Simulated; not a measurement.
Reactions of CH₇ClSiSn (`C[SiH](Cl)[SnH3]`).

Computed with an electronic-structure code on PBE0-D4/def2-TZVP structures; ΔE is electronic, products minus reactants. CBS: MP2 limit from def2 TZ/QZ plus the TZ coupled-cluster correction, frozen cores. This one scheme is used for every species. Double bonds are as drawn, so ΔE can hold a change between cis and trans. DFT in def2-TZVPP. def2 core potentials past Kr. For Br, In, Sn outer-core shells are correlated without core-valence functions, which leaves a few kJ/mol of doubt a bond. Scalar relativity is left out up to krypton. Each species was taken in one conformer, which may not be the lowest. Close contacts that the SMILES don't draw, and that count in the energies: Sn···O 2.65 Å in `CC(=O)[O][SnH3]`.

```tsv
reaction	PBE0-D4 (kJ/mol)	CCSD/CBS(def2) (kJ/mol)	ωB97M-V (kJ/mol)	CCSD(T)/CBS(def2) (kJ/mol)
`C[SiH](Cl)[SnH3]` + `N/C=C\N` → `N/C=[CH]/[SnH3]` + `C[SiH](N)Cl`	-75	-91	-91	-91
`C[SiH](Cl)[SnH3]` + `CC(=O)O` → `CC(=O)[O][SnH3]` + `C[SiH2]Cl`	-9	-24	-23	-25
`C[SiH](Cl)[SnH3]` + H–F → `C[SiH](F)Cl` + `[SnH4]`	-112	-122	-132	-118
`C[SiH](Cl)[SnH3]` + `[CH3][InH][Br]` → `C[SiH2][SnH3]` + `[CH3][In]([Cl])[Br]`	-22	-26	-20	-26
`C[SiH](Cl)[SnH3]` + `OC=S` → `C[SiH](Cl)OC=S` + `[SnH4]`	-62	-73	-79	-71
`C[SiH](Cl)[SnH3]` + `NC(F)[SiH2]O` → `N[CH](F)[SnH3]` + `C[SiH](Cl)[SiH2]O`	46	50	51	48
`C[SiH](Cl)[SnH3]` + `BC([SiH3])[SiH2]F` → `B[SiH](Cl)[SnH3]` + `CC([SiH3])[SiH2]F`	96	116	110	106
`C[SiH](Cl)[SnH3]` + CH₃OH → `CO[SiH](C)Cl` + `[SnH4]`	-76	-84	-93	-83
`C[SiH](Cl)[SnH3]` + H₂O → `C[SiH](O)Cl` + `[SnH4]`	-73	-79	-90	-76
`C[SiH](Cl)[SnH3]` + `CCS` → `CC[S][SnH3]` + `C[SiH2]Cl`	-27	-34	-33	-35
```

Largest T1 diagnostic: 0.018, for `OC=S`.

Wall-clock times of runs on species here (2 to 14 atoms): PBE0-D4/def2-TZVPP single point (27 runs), 0.15 to 13 s each on 2 to 4 threads; CCSD(T)/def2-TZVPP single point (27 runs), 0.25 s to 17 min each on 2 to 4 threads, plus one NVIDIA H100 GPU for one of the runs. They ran on various AMD EPYC, Arm Neoverse and Intel Xeon processors (where recorded). Some hosts and some GPUs were shared, and the program was a development build.
